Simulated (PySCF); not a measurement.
Static response to an electric field

Species: Ge(CF3)2Cl2, C₂Cl₂F₆Ge.
Cartesian coordinates in Å at the PBE0-D3(BJ)/def2-SVP level; atoms count from 1:
```xyz
11
C2Cl2F6Ge angstrom
Ge    -0.6242    0.0340   -0.3798
C     -0.5308   -0.1782    1.6061
F     -1.7171    0.0174    2.1707
F      0.3250    0.7170    2.1034
F     -0.1021   -1.3931    1.9374
C      1.1950    0.1211   -1.2053
F      1.9258   -0.9115   -0.7805
F      1.8246    1.2440   -0.8684
F      1.1181    0.0636   -2.5304
Cl    -1.6831    1.8345   -0.7884
Cl    -1.6332   -1.6342   -1.2340
```

Level: wB97X-D/def2-SVPD (PySCF), static field, nuclei fixed, core orbitals frozen in the response. The polarisability tensor in these axes (au):

```
x   82.54 -0.44  1.09
y   -0.44 88.33  1.22
z    1.09  1.22 81.61
```

Task: Give the principal values, the mean and the anisotropy Δα = √{½[(α1 − α2)² + (α2 − α3)² + (α1 − α3)²]}.

Result: Principal values 80.68, 83.24 and 88.56 au; mean 84.16 au = 12.47 Å³ = 13.88 × 10⁻⁴⁰ C²·m²/J; Δα = 6.96 au (8 % of the mean).

Task: What is the dipole moment, and where does it point?

Result: (-0.21, 0.02, -0.11) D, 0.23 D in size, pointing from the negative to the positive side. Measured along this direction, the outermost atoms are F7 at the negative end and Cl10 and Cl11 at the positive end.

Task: Rayleigh depolarisation ratio (linearly polarised light, static tensor)?

Result: ρ = 3Δα²/(45ᾱ² + 4Δα²) = 145.3/(318721 + 193.7) = 0.000456.

Task: What molar refraction does this α imply?

Result: Lorentz–Lorenz: R = (4π/3)N_A α = 2.5225 cm³/(mol·Å³) × 12.47 Å³ = 31.5 cm³/mol, in the limit of long wavelengths.

Task: Along which axes do the principal values lie, and how far do the nuclei extend along each?

Result: Largest value along (-0.04, 0.99, 0.17), where the nuclei span 3.49 Å; middle along (0.85, -0.05, 0.53), 3.29 Å; least along (-0.53, -0.16, 0.83), 5.42 Å. The strongest response doesn't lie along the longest of the three spans.

Task: How large is μ²/3kT at 500 K beside α?

Result: In Gaussian units μ²/3kT = 0.26 Å³ against 12.47 Å³, a ratio of 0.02; the Debye molar polarisation (4π/3)N_A(α + μ²/3kT) is 32.1 cm³/mol, leaving out the vibrational part.

Task: Refractivity n − 1 of an ideal gas of it at 350 K and 1 atm, from the electronic α?

Result: N = p/kT = 2.0968 × 10¹⁹ cm⁻³, so n − 1 = 2π × N × 12.47 × 10⁻²⁴ cm³ = 1643 × 10⁻⁶ at long wavelengths, for an ideal gas.

Geometry: PBE0-D3(BJ)/def2-SVP; no solvent, vibrations or thermal averaging. The calculation is non-relativistic, for germanium too.

Timing: the TDDFT wB97X-D/def2-SVPD run behind this (11 atoms in its input) took 2.5 min of wall time on one thread of Arm Neoverse V2, with a peak memory of 1.5 GiB. The host was shared, so the time is rough.
